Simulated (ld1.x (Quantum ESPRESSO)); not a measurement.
## Lr (Z = 103): excitation energies, all-electron against TM

ld1.x (Quantum ESPRESSO) 7.5 input, shortened:

```
&input
   title='Lr', zed=103., rel=1, dft='PBE', iswitch=3,
   config='[Rn] 5f14 6d0 7s2 7p0'
 /
 &inputp
   pseudotype=2, tm=.true., lloc=0,
   nlcc=.true., rcore=0.80
 /
4
7P  2  1   0.00   0.00  3.30  3.30  0.0
6D  3  2   0.00   0.00  3.45  3.45  0.0
5F  4  3  14.00   0.00  0.80  0.80  0.0
7S  1  0   2.00   0.00  2.60  2.60  0.0
 &test
   configts(1)='5f14 6d0 7s2 7p0'
 /
```

Energies are relative to the spin-unpolarised reference configuration 5f14 6d0 7s2 7p0; without spin polarisation the order of configurations can differ from experiment. Not all tests gave a result: 2 of 7 tests not solved or not reliable.

(1) Give the all-electron excitation energy and the error of the potential for: 5f14 6d0 7s2 7p1; 5f14 6d0 7s1 7p0; 5f14 6d0.5 7s1.5 7p1; 5f13 6d1 7s2 7p1; 5f14 6d0 7s0 7p3.

Answers

(1)

| valence configuration | charge | ΔE all-electron (eV) | error AE − PS (meV) |
| --- | --- | --- | --- |
| 5f14 6d0 7s2 7p1 | 0 | -3.862 | +2.9 |
| 5f14 6d0 7s1 7p0 | +2 | 14.817 | -28 |
| 5f14 6d0.5 7s1.5 7p1 | 0 | -2.038 | +1.8 |
| 5f13 6d1 7s2 7p1 | 0 | 9.602 | -1076 |
| 5f14 6d0 7s0 7p3 | 0 | 6.192 | -91 |

These tests converged, but a pseudo level misses the all-electron one widely, so the file describes the atom poorly there or has found another state: 5f13 6d1 7s2 7p1: 5f by 2.5 eV (a node warning on the way).

The calculation behind this took 2 s of wall time on one thread (processor not recorded).
